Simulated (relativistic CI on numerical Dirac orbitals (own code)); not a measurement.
**Electric-dipole lines of Mt38+**

Calculated at this level of theory: Dirac-Coulomb-Breit CI, KLI orbitals optimised for each configuration, a model potential for QED, unscaled Slater integrals (own radial code, finite nucleus).

Configurations in the expansion (outside the closed core [Kr] 4d10 4f14): 5s2 5p6 5d3, 5s2 5p6 5d2 5f, 5s2 5p5 5d4, 5s2 5p6 5d2 5g, 5s2 5p6 5d2 6s, 5s 5p6 5d4, 5s2 5p6 5d 5f 6s, 5s2 5p6 5d2 6p, 5s 5p6 5d3 5f, 5s2 5p6 5d 5f 5g, 5s2 5p6 5d 5f2, 5s2 5p6 5f3, 5s2 5p6 5f2 5g, 5s2 5p6 5f2 6s, 5s2 5p6 5f2 6p, 5s2 5p6 5d 5g2, 5s2 5p6 5f 5g2, 5s2 5p6 5g3, 5s2 5p6 5g2 6s, 5s2 5p6 5g2 6p, 5s2 5p6 5d 6s2, 5s2 5p6 5f 6s2, 5s2 5p6 5g 6s2, 5s2 5p6 6s2 6p, 5p6 5d5, 5p5 5d6, 5s2 5p6 5d 5f 6p, 5s2 5p6 5f 5g 6p, 5s2 5p6 5f 6s 6p, 5s2 5p6 5f 6p2. Double excitations out of closed p, d and f shells are left out; levels of such configurations are missing from the list, as are those of other unlisted configurations, and high levels can miss mixing partners. These lack a partner that the ground configuration has and come out too high: 5s 5p6 5d3 5f.

```
λ vac (Å)                     Lower                          Upper   A (s⁻¹)  E lower (eV)  E upper (eV)
   48.426    5s2 5p6 5d3 2G_7/2 [5]   5s2 5p6 5d2 5f 2G°_9/2 [176]  1.44e+12        34.914       290.943
   48.688    5s2 5p6 5d3 2D_3/2 [1]    5s2 5p6 5d2 5f 2F°_5/2 [99]  6.19e+12         0.000       254.651
   48.899    5s2 5p6 5d3 4P_3/2 [3]   5s2 5p6 5d2 5f 2D°_5/2 [168]  1.48e+12        32.952       286.501
   48.949    5s2 5p6 5d3 4F_5/2 [2]   5s2 5p6 5d2 5f 4G°_7/2 [163]  2.46e+12        31.318       284.610
   48.987    5s2 5p6 5d3 2H_9/2 [6]  5s2 5p6 5d2 5f 2I°_11/2 [172]  4.54e+12        34.989       288.083
   49.015    5s2 5p6 5d3 4F_5/2 [2]   5s2 5p6 5d2 5f 4P°_5/2 [161]  1.64e+12        31.318       284.270
   49.095    5s2 5p6 5d3 4P_1/2 [4]   5s2 5p6 5d2 5f 2P°_1/2 [171]  2.79e+12        34.696       287.235
   49.238    5s2 5p6 5d3 2D_3/2 [1]    5s2 5p6 5d2 5f 2D°_3/2 [95]  2.63e+12         0.000       251.807
   49.268    5s2 5p6 5d3 2H_9/2 [6]  5s2 5p6 5d2 5f 2H°_11/2 [169]  1.67e+12        34.989       286.641
   49.272    5s2 5p6 5d3 4P_3/2 [3]   5s2 5p6 5d2 5f 4F°_3/2 [162]  3.27e+12        32.952       284.585
   49.317    5s2 5p6 5d3 2G_7/2 [5]   5s2 5p6 5d2 5f 2H°_9/2 [167]  3.36e+12        34.914       286.315
   49.332    5s2 5p6 5d3 2H_9/2 [6]   5s2 5p6 5d2 5f 2H°_9/2 [167]  7.63e+11        34.989       286.315
   49.373    5s2 5p6 5d3 4F_5/2 [2]   5s2 5p6 5d2 5f 4D°_5/2 [158]  1.29e+12        31.318       282.436
   49.384    5s2 5p6 5d3 2D_5/2 [7]   5s2 5p6 5d2 5f 2F°_7/2 [181]  9.10e+11        42.246       293.305
   49.616    5s2 5p6 5d3 4P_1/2 [4]   5s2 5p6 5d2 5f 4F°_3/2 [162]  1.39e+12        34.696       284.585
   49.654    5s2 5p6 5d3 2G_7/2 [5]   5s2 5p6 5d2 5f 4G°_7/2 [163]  2.20e+12        34.914       284.610
   49.696    5s2 5p6 5d3 4P_3/2 [3]   5s2 5p6 5d2 5f 4D°_5/2 [158]  9.69e+11        32.952       282.436
   49.878    5s2 5p6 5d3 2D_3/2 [1]       5s2 5p5 5d4 2P°_3/2 [92]  1.79e+12         0.000       248.576
   50.069    5s2 5p6 5d3 2D_5/2 [7]   5s2 5p6 5d2 5f 2F°_7/2 [175]  1.17e+12        42.246       289.873
   50.243    5s2 5p6 5d3 4F_7/2 [8]   5s2 5p6 5d2 5f 2F°_7/2 [200]  1.98e+12        65.440       312.211
   50.286    5s2 5p6 5d3 4F_7/2 [8]   5s2 5p6 5d2 5f 4G°_9/2 [199]  2.61e+12        65.440       311.998
   50.667    5s2 5p6 5d3 2D_5/2 [7]   5s2 5p6 5d2 5f 2G°_7/2 [170]  1.30e+12        42.246       286.951
   50.669    5s2 5p6 5d3 4F_9/2 [9]   5s2 5p6 5d2 5f 4G°_9/2 [199]  2.10e+12        67.302       311.998
   50.760    5s2 5p6 5d3 2D_5/2 [7]   5s2 5p6 5d2 5f 2D°_5/2 [168]  1.40e+12        42.246       286.501
   50.830    5s2 5p6 5d3 2D_5/2 [7]   5s2 5p6 5d2 5f 2D°_3/2 [166]  1.79e+12        42.246       286.166
   51.434    5s2 5p6 5d3 4F_5/2 [2]   5s2 5p6 5d2 5f 2G°_7/2 [139]  1.04e+12        31.318       272.371
   51.575    5s2 5p6 5d3 4F_5/2 [2]   5s2 5p6 5d2 5f 2P°_3/2 [136]  1.29e+12        31.318       271.714
   51.743    5s2 5p6 5d3 4P_3/2 [3]   5s2 5p6 5d2 5f 2D°_5/2 [140]  8.67e+11        32.952       272.567
   51.928    5s2 5p6 5d3 4P_3/2 [3]   5s2 5p6 5d2 5f 2S°_1/2 [137]  2.29e+12        32.952       271.714
   51.963    5s2 5p6 5d3 2H_9/2 [6]   5s2 5p6 5d2 5f 2G°_9/2 [142]  2.06e+12        34.989       273.592
   52.170    5s2 5p6 5d3 2G_7/2 [5]   5s2 5p6 5d2 5f 2D°_5/2 [140]  9.23e+11        34.914       272.567
   52.213    5s2 5p6 5d3 2G_7/2 [5]   5s2 5p6 5d2 5f 2G°_7/2 [139]  7.77e+11        34.914       272.371
   54.981    5s2 5p6 5d3 4F_7/2 [8]   5s2 5p6 5d2 5f 2G°_9/2 [176]  5.87e+11        65.440       290.943
   55.379   5s2 5p6 5d3 4P_5/2 [12]   5s2 5p6 5d2 5f 2F°_7/2 [181]  1.35e+12        69.422       293.305
   55.439    5s2 5p6 5d3 4F_9/2 [9]   5s2 5p6 5d2 5f 2G°_9/2 [176]  9.31e+11        67.302       290.943
   55.972    5s2 5p6 5d3 4F_7/2 [8]   5s2 5p6 5d2 5f 2G°_7/2 [170]  8.41e+11        65.440       286.951
   56.526    5s2 5p6 5d3 4F_9/2 [9]  5s2 5p6 5d2 5f 2H°_11/2 [169]  5.70e+11        67.302       286.641
   57.371  5s2 5p6 5d3 2H_11/2 [13]  5s2 5p6 5d2 5f 2H°_11/2 [169]  1.24e+12        70.533       286.641
   57.458  5s2 5p6 5d3 2H_11/2 [13]   5s2 5p6 5d2 5f 2H°_9/2 [167]  8.35e+11        70.533       286.315
   57.743    5s2 5p6 5d3 4F_9/2 [9]   5s2 5p6 5d2 5f 4D°_7/2 [156]  1.24e+12        67.302       282.021
   57.797  5s2 5p6 5d3 2H_11/2 [13]   5s2 5p6 5d2 5f 4G°_9/2 [165]  8.00e+11        70.533       285.048
   58.174  5s2 5p6 5d3 2H_11/2 [13]  5s2 5p6 5d2 5f 2K°_13/2 [159]  6.56e+11        70.533       283.660
   58.311    5s2 5p6 5d3 2G_7/2 [5]       5s2 5p5 5d4 2F°_7/2 [91]  5.52e+11        34.914       247.540
   58.331    5s2 5p6 5d3 2H_9/2 [6]       5s2 5p5 5d4 2F°_7/2 [91]  9.69e+11        34.989       247.540
   59.563    5s2 5p6 5d3 2H_9/2 [6]   5s2 5p6 5d2 5f 4I°_11/2 [85]  4.33e+11        34.989       243.145
```

Terms are leading LS components. Brackets give the number of a level in order of energy, since labels repeat. The list gives strong lines, with weight on those to low levels, without lines whose two gauges differ by over a factor of 2.5, among the lowest 200 of 2680 levels, so that lines to higher ones, which can be the strongest, are missing. Levels whose partners in the same complex of configurations lie outside the list can be far off, and so can their lines. Rates are taken at the computed energies, electric ones in the length gauge.

At this charge energies of transitions that change n are usually good to better than 1 %, and those within a shell (Δn = 0) to a few per cent. Terms inside the open d or f shell come out 10 to 20 % too wide with unscaled integrals.

LS names give the leading component of a level, which can be under half, so a name can repeat, a term be missing and a line seem to break the LS rules.

Time and hardware: the calculation behind this needed 3.6 s of wall time on one thread of Intel Xeon Platinum 8375C (Ice Lake). The host was shared with other jobs, which can slow a run.
